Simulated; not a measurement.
Series: 14-atom H-ended GeSn nanodots. Gas-phase values, no solvent. Each species was relaxed from one start; no search for lower structures was made at this level. In the def2 sets, heavy atoms carry core potentials. All members: neutral, multiplicity 1. Level: PBE-D3(BJ)/def2-SVP.  The sites of the replaced atoms aren't shown; other arrangements give other values. Orbital energies are measured against the vacuum level.

```json
[
 {"species": "Ge14H20 nanodot", "k (number of Sn atoms)": "0", "HOMO (eV)": "-6.09"},
 {"species": "Ge13Sn1H20 nanodot, form with Sn on one chosen set of sites", "k (number of Sn atoms)": "1", "HOMO (eV)": "-6.06"},
 {"species": "Ge12Sn2H20 nanodot, form with Sn on one chosen set of sites", "k (number of Sn atoms)": "2", "HOMO (eV)": "-6.04"},
 {"species": "Ge11Sn3H20 nanodot, form with Sn on one chosen set of sites", "k (number of Sn atoms)": "3", "HOMO (eV)": "withheld"},
 {"species": "Ge10Sn4H20 nanodot, form with Sn on one chosen set of sites", "k (number of Sn atoms)": "4", "HOMO (eV)": "-6.02"},
 {"species": "Ge6Sn8H20 nanodot, form with Sn on one chosen set of sites", "k (number of Sn atoms)": "8", "HOMO (eV)": "-5.94"}
]
```

Fit HOMO = a + b·x to the 5 complete rows by least squares, with x = k, the number of Sn atoms. Give a, b and the rms residual, and predict the withheld value.

Means of the 5 rows: x̄ = 3, ȳ = -6.03 eV. Σ(x − x̄)² = 40 and Σ(x − x̄)(y − ȳ) = 0.71, so b = 0.018 and a = ȳ − b·x̄ = -6.084 eV. The rms residual is 0.006 eV. At x = 3 the line gives -6.03 eV. The run for Ge11Sn3H20 nanodot, form with Sn on one chosen set of sites gave -6.01 eV, so the line is off by 0.02 eV, more than twice the rms residual.

Codes: unnamed code.
